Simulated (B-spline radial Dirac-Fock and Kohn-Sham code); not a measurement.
## Magnetic form factor of the 6d shell of Rf

System: atomic rutherfordium in the configuration [Rn] 5f14 6d4 (not the ground configuration).

The run's input, task.json:

```json
{"items": [{
  "Z": 104,
  "q": 0,
  "cfg": [[1, 0, 2], [2, 0, 2], [2, 1, 6], [3, 0, 2], [3, 1, 6], [3, 2, 10], [4, 0, 2], [4, 1, 6], [4, 2, 10], [4, 3, 14], [5, 0, 2], [5, 1, 6], [5, 2, 10], [5, 3, 14], [6, 0, 2], [6, 1, 6], [6, 2, 4]],
  "A": 267,
  "rrms": 5.9532,
  "do": ["scatter"],
  "s": [0.0, 0.05, 0.1, 0.15, 0.2, 0.25, 0.3, 0.35, 0.4, 0.45, 0.5, 0.6, 0.7, 0.8, 0.9, 1.0, 1.1, 1.2, 1.4, 1.6, 1.8, 2.0, 2.5, 3.0, 3.5, 4.0, 5.0, 6.0],
  "pz": [0, 0.1, 0.15, 0.21, 0.31, 0.46, 0.67, 0.98, 1.4, 2.1, 3.1, 4.5, 6.6, 9.6, 14.0, 21.0, 30.0, 44.0, 65.0, 95.0, 140.0],
  "hv_scatter": [1000, 5000, 20000, 30000, 50000, 200000, 500000, 1000000]
}]}
```

Run with: `python xray_run.py task.json out`

The computed values come from an atomic code on a B-spline grid: configuration-average Dirac-Fock orbitals. ⟨j_K⟩ is the integral of the 6d radial density with the spherical Bessel function j_K(4πsr), s = sin θ/λ.

```
s (Å⁻¹)     ⟨j0⟩     ⟨j2⟩     ⟨j4⟩
      0   1.0000   0.0000   0.0000
   0.05   0.8131   0.0703   0.0032
    0.1   0.4688   0.1692   0.0270
   0.15   0.2084   0.1995   0.0619
    0.2   0.0645   0.1778   0.0864
   0.25  -0.0009   0.1369   0.0955
    0.3  -0.0229   0.0952   0.0930
   0.35  -0.0238   0.0603   0.0834
    0.4  -0.0164   0.0341   0.0705
   0.45  -0.0071   0.0162   0.0567
    0.5   0.0009   0.0050   0.0436
    0.6   0.0098  -0.0037   0.0224
    0.7   0.0108  -0.0029   0.0088
    0.8   0.0078   0.0005   0.0017
    0.9   0.0040   0.0036  -0.0009
      1   0.0010   0.0051  -0.0010
    1.1  -0.0007   0.0053   0.0001
    1.2  -0.0012   0.0046   0.0014
    1.4  -0.0004   0.0022   0.0031
    1.6   0.0010   0.0003   0.0031
```

Radial moments of the shell: ⟨r²⟩ = 11.68, ⟨r⁴⟩ = 315.9, ⟨r⁶⟩ = 16640 in powers of bohr.
